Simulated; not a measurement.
Input:

```yaml
crystal:
  periodic: [false, false, false]
  atoms:
    - { symbol: B, position_ang: [0.0, 0.0, 0.0] }
    - { symbol: O, position_ang: [0.0, 0.0, 1.76] }
    - { symbol: H, position_ang: [-0.9095, -0.2814, 2.0971] }
    - { symbol: H, position_ang: [1.0305, 0.0, -0.595] }
    - { symbol: H, position_ang: [-1.0305, 0.0, -0.595] }
    - { symbol: Br, position_ang: [0.1049, 2.2181, 0.7379] }
    - { symbol: H, position_ang: [0.0529, 1.119, 1.7348] }
basis:
  gaussian: { orbitals: def2-SVP }
hamiltonian:
  xc: { name: BHLYP }
  dispersion: d4
relax:
  f_tol: 0.15
  max_steps: 25
  restrain:
    - { distance: [0, 5], at: 2.04, k: 30.0 }
    - { distance: [6, 1], at: 1.01, k: 30.0 }
    - { distance: [0, 1], at: 2.61, k: 30.0 }
    - { distance: [6, 5], at: 2.75, k: 30.0 }
output:
  orbitals: {}
```

Command:

```bash
$ dft run input.yaml --threads 1 --pin off --max-ram 2048MiB --backend cpu --events-out ev --progress --plain --runs-dir out
```

Hardware: 1 thread of Arm Neoverse V1, with other jobs on the host.

Roughly how long does this run take, and how much memory?

27 s, with a peak of 0.16 GiB, for 8 ionic steps.
